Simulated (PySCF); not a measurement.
Radial density of Pu⁸³⁺ (plutonium, charge +83)

UHF, [Ne] 3s1, 2S determinant. Computed with PySCF 2.14 in an uncontracted even-tempered set (16 s from 31 bohr⁻², ratio 2.5; 13 p from 40 bohr⁻², ratio 2.5; 4 d from 140 bohr⁻², ratio 2.7; 4 f from 220 bohr⁻², ratio 2.7), with scalar relativity by spin-free X2C-1e.

| r (bohr) | 4πr²ρ (e/bohr) | 4πr²(ρα − ρβ) |
| --- | --- | --- |
| 0.0153 | 108.0 | -0.0072 |
| 0.0257 | 121.0 | 2.1753 |
| 0.0432 | 151.3 | 3.0924 |
| 0.0727 | 68.61 | 0.5384 |
| 0.122 | 14.77 | 9.8520 |
| 0.206 | 2.188 | 2.1680 |
| 0.346 | 0.02160 | 0.0216 |

Densities and radii are taken from the X2C orbitals without a picture-change correction, which distorts them close to the nucleus.

Spin-orbit coupling, which splits the p, d and f shells strongly at this Z, is absent.

Task: Where is the radial spin density 4πr²(ρα − ρβ) most negative, and why is it negative at all?

Result: Around r = 0.0153 bohr, down to -0.0072 e/bohr: exchange with the open shell polarises the paired shells in an unrestricted calculation.
